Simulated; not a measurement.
Results of a calculation; reference values are marked as such.
Species: In2+. Configuration: [Kr] 4d10 5s1. Level of theory: non-relativistic Kohn-Sham, exchange-only PBE, spin-polarised, spherical densities, point nucleus; open shells are filled with parallel spins first (spin-orbit coupling, left out, can overturn this in heavy ions); relativity is left out, which matters for an element this heavy (a radial shooting solver on a logarithmic mesh with Libxc functionals).

Unscreened Slater integrals over Kohn-Sham orbitals (hartree). They are taken over the spin-up orbitals.

integral,value
"F0(5s,5s)",0.36712
"F0(5s,4d)",0.44962
"G2(5s,4d)",0.060439
"F0(5s,4p)",0.46130
"G1(5s,4p)",0.028485
"F0(5s,4s)",0.46401
"G0(5s,4s)",0.019550
"F0(4d,4d)",0.77960
"F2(4d,4d)",0.38817
"F4(4d,4d)",0.25419
"F0(4d,4p)",0.85766
"F2(4d,4p)",0.42789
"G1(4d,4p)",0.54286
"G3(4d,4p)",0.33286
"F0(4d,4s)",0.87834
"G2(4d,4s)",0.40932
"F0(4p,4p)",0.96196
"F2(4p,4p)",0.50431
"F0(4p,4s)",0.99081
"G1(4p,4s)",0.67628
"F0(4s,4s)",1.0226

Time and hardware: the run behind this took 0.3 s of wall time on one thread (processor not recorded).
